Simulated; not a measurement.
Reaction (isomerisation): `BCC(Cl)Cl` → `CC(Cl)BCl`

Program: an electronic-structure code. Geometries: PBE0-D4/def2-TZVP. ΔE: electronic, gas phase. CCSD(T)/CBS adds triple-zeta CCSD(T) − MP2 to the extrapolated MP2 energy (def2 sets, frozen cores). Functionals use def2-TZVPP. Each species was taken in one conformer, which may not be the lowest. Close contacts that the SMILES don't draw, and that count in the energies: B···Cl 2.43 Å in `CC(Cl)BCl`.

`BCC(Cl)Cl`:

Cartesian coordinates in Å:
```
B 1.143 0.755 0.636
C -0.323 0.288 0.396
C -0.503 -0.765 -0.666
Cl -0.053 -0.107 -2.258
Cl -2.168 -1.390 -0.713
H 1.344 1.728 1.301
H 2.071 0.122 0.227
H -1.004 1.126 0.216
H -0.645 -0.129 1.366
H 0.139 -1.627 -0.506
```

`CC(Cl)BCl`:

Cartesian coordinates in Å:
```
C -0.486 1.033 0.615
C 0.389 -0.143 0.275
Cl -0.182 -1.648 1.138
B 0.220 -0.831 -1.117
Cl 1.587 -1.547 -1.934
H -0.459 1.257 1.683
H -1.521 0.853 0.320
H -0.124 1.912 0.073
H 1.421 -0.005 0.596
H -0.846 -0.881 -1.648
```

```
             level  ΔE (kcal/mol)
         revPBE-D4          -39.8
        r2SCANh-D4          -41.0
      CAM-B3LYP-D4          -39.3
SCS-MP2/def2-TZVPP          -39.5
```

(1) What does CCSD(T)/CBS give? (Best estimate.)

Largest T1 diagnostic among the species: 0.011.

Results:

(1) Computed: -39.4 kcal/mol. The listed levels differ from it by -0.4, -1.6, 0.1, -0.1 kcal/mol.

Leaving LDA and LC-ωPBE aside and taking each functional with its dispersion term where it has one, the values, not all of them listed here, spread over 2.5 kcal/mol, from B97M-V to ωB97X-V. In def2-TZVPP, CCSD(T) changes the Hartree–Fock value by −1.4 kcal/mol (the triples alone add −0.3 kcal/mol) and MP2 changes it by −1.8 kcal/mol. At CCSD(T), def2-SVP lies −4.1 kcal/mol from the extrapolated value and def2-TZVPP −0.8 kcal/mol.

CCSD(T)/CBS has its own doubt, a few kJ/mol and more with outer-core shells, so smaller differences from it don't rank the levels.

Wall-clock times of runs on species here (10 atoms): revPBE-D4/def2-TZVPP single point (2 runs), 0.75 to 2.2 s each; LC-wPBE/def2-TZVPP single point (2 runs), 0.95 to 2.7 s each; CCSD(T)/def2-SVP single point (2 runs), 1.4 to 4 s each; r2SCANh-D4/def2-TZVPP single point (2 runs), 1.6 to 6 s each; PBE0-D4/def2-TZVP relaxation (2 runs), 13 to 34 s each; PBE0-D4/def2-TZVP vibrational analysis (2 runs), 52 s to 2.4 min each. They ran on 4 threads of AMD EPYC 9R45 or Arm Neoverse V1. The hosts were shared with other jobs. The program was a development build.
